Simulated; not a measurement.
A set of 12 reactions (ligand exchange), with CCSD(T)/CBS values in kJ/mol:

```
                                                                    reaction      ΔE
  `[NH2][Ge][O][SiH3]` + `C[SiH](N)O` → `C[SiH](N)O[SiH3]` + `[NH2][Ge][OH]`    -0.1
                              `C[SiH2]SS` + `C[SeH]` → `C[SiH2][Se]C` + `SS`    -1.3
                   `C#CC[CH2][GeH3]` + `OB(O)O` → `OB(O)[O][GeH3]` + `C#CCC`   -45.5
                       `[BH2][GeH2][CH]=O` + `OCS` → `BSCO` + `O=[CH][GeH3]`  -120.6
                                  `Cl[CH2][SnH3]` + HI → `[SnH3][I]` + `CCl`  -141.4
                                   `N[SiH2]CF` + CH₃NH₂ → `CN[SiH2]N` + `CF`   -81.9
`BC([SiH3])BCl` + `[OH][Ga]([OH])[Br]` → `[OH][Ga]([Br])[O][SiH3]` + `BCBCl`   -69.5
                                               `BSB` + `OCO` → `BOCO` + `BS`   -70.9
                               `BNC(C)O` + `BNCC=C` → `BN(B)CC=C` + `CC(N)O`    54.0
                            `FB(F)[SeH]` + `O[SiH3]` → `FB(F)O[SiH3]` + H₂Se   -78.0
                                   `B[SiH2]Cl` + `FCS` → `FCS[SiH2]Cl` + BH₃   -76.5
           `[SiH3]C[Se][SiH3]` + `COB(O)F` → `COB(F)O[SiH3]` + `C[Se][SiH3]`   -92.0
```

Calculated with an electronic-structure code (gas phase, PBE0-D4/def2-TZVP geometries, no zero-point term in ΔE). CCSD(T)/CBS is the MP2 limit (def2-TZVPP, def2-QZVPP) plus CCSD(T) − MP2 in def2-TZVPP, frozen cores. This one scheme is used for every species. DFT in def2-TZVPP. B3LYP here is the variant with VWN-RPA as its local correlation; programs differ in this. Elements past krypton have def2 core potentials. For Br, Ga, Ge, I, Se, Sn outer-core shells are correlated without core-valence functions, which leaves a few kJ/mol of doubt a bond. Scalar relativity is left out up to krypton. Each species was taken in one conformer, which may not be the lowest.

Give the mean, mean absolute and largest difference (level minus CCSD(T)/CBS, kJ/mol) for: PBE-D4, PBE0-D4, B3LYP-D4, ωB97X-V, ωB97M-V, PBE0, B3LYP, HF/def2-TZVPP, MP2/def2-TZVPP, SCS-MP2/def2-TZVPP, CCSD(T)/def2-TZVPP, HF/def2-QZVPP, HF/CBS(def2), CCSD/CBS(def2). (An estimate is asked.)

The program gave:
| level | mean | mean absolute | largest |
| --- | --- | --- | --- |
| PBE-D4 | 6.2 | 7.3 | 18.8 |
| PBE0-D4 | 2.9 | 4.1 | 10.9 |
| B3LYP-D4 | -2.1 | 3.7 | -7.5 |
| ωB97X-V | -0.8 | 2.8 | -7.1 |
| ωB97M-V | -0.8 | 2.7 | -5.5 |
| PBE0 | 3.2 | 4.5 | 10.4 |
| B3LYP | -1.7 | 6.1 | 10.8 |
| HF/def2-TZVPP | -11.8 | 13.6 | -41.5 |
| MP2/def2-TZVPP | -1.1 | 3.2 | -9.0 |
| SCS-MP2/def2-TZVPP | -2.7 | 4.0 | -9.0 |
| CCSD(T)/def2-TZVPP | 0.4 | 2.7 | 12.1 |
| HF/def2-QZVPP | -12.6 | 14.5 | -42.9 |
| HF/CBS(def2) | -12.7 | 14.6 | -43.1 |
| CCSD/CBS(def2) | -1.2 | 2.3 | -6.2 |

The largest T1 diagnostic in the set is 0.016, for `[BH2][GeH2][CH]=O` (customary mark 0.02).

CCSD(T)/CBS is a level of theory with its own doubt, and the functionals carry their triple-zeta basis error, so these figures describe this set and don't rank the functionals.

Wall times of runs on species here (2 to 15 atoms): PBE-D4/def2-TZVPP single point (48 runs), 0.4 to 5.5 s each on 2 to 4 threads, plus one NVIDIA H100 GPU for 2 of the runs; B3LYP-D4/def2-TZVPP single point (48 runs), 0.4 to 11 s each on 2 to 4 threads, plus one NVIDIA H100 GPU for 2 of the runs; B97M-V/def2-TZVPP single point (40 runs), 0.9 to 22 s each on 2 to 4 threads; CCSD(T)/def2-QZVPP single point (9 runs), 2.6 to 28 s each on 2 threads, plus one NVIDIA H100 GPU for 2 of the runs; PBE0-D4/def2-TZVP relaxation (48 runs), 2 s to 1.8 min each on 2 to 4 threads, plus one NVIDIA H100 GPU for 3 of the runs; PBE0-D4/def2-TZVP vibrational analysis (40 runs), 3.5 s to 4 min each on 2 to 4 threads, plus one NVIDIA H100 GPU for one of the runs. They ran on various AMD EPYC, Arm Neoverse and Intel Xeon processors (where recorded). Some hosts and some GPUs were shared, so the times are rough. The program was a development build.
